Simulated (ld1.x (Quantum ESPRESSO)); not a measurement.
# LDA (PZ) PAW dataset for silver, fully relativistic all-electron reference.

```
Element                 : silver
Generator               : ld1.x (Quantum ESPRESSO) 7.5
Type                    : PAW
Functional              : LDA (PZ)
Relativity              : fully relativistic
Frozen core             : [Ar] 3d10
Valence charge          : 19
Reference configuration : 4s2 4p6 4d9 5s0 5p0 (charge +2)
Partial waves           : 4s (bound): rcut 1.50, rcutus 1.60 bohr; 5s (bound, empty): rcut 1.50, rcutus 1.60 bohr; 4p (bound): rcut 1.30, rcutus 1.45 bohr; 5p (bound, empty): rcut 1.30, rcutus 1.45 bohr; 4d (bound): rcut 1.40, rcutus 1.50 bohr; 4d channel at -1.55 Ry: rcut 1.40, rcutus 1.50 bohr
Local potential         : all-electron potential smoothed inside 1.55 bohr (lloc = -1)
Core correction         : Bessel-smoothed model core, default radius (core density twice the valence density)
Augmentation charge     : PSQ, inside the norm-conserving radii
```

Open shells are filled in proportion to 2j + 1 (rel_dist='average').

All-electron outer shells of the reference configuration (LDA (PZ), scalar-relativistic, ld1.x):

```
shell  level (eV)  outermost node (bohr)  outermost maximum (bohr)
   3d     -381.72                      –                      0.27
   4s     -117.65                   0.44                      0.82
   4p      -81.10                   0.44                      0.87
   4d      -29.15                   0.43                      1.03
   5s      -21.13                   1.09                      2.20
   5p      -14.48                   1.22                      2.62
```

What the tests gave:

```
Largest excitation error                  : +7.3 meV (all-electron minus pseudo) for 4s2 4p6 4d9 5s2 5p0, out of 7 test configurations
Density cutoff estimated by the generator : 221 Ry
```

The ghost test of this file was not conclusive.

Generation and tests took about 4.1 s on one core of a shared server CPU.
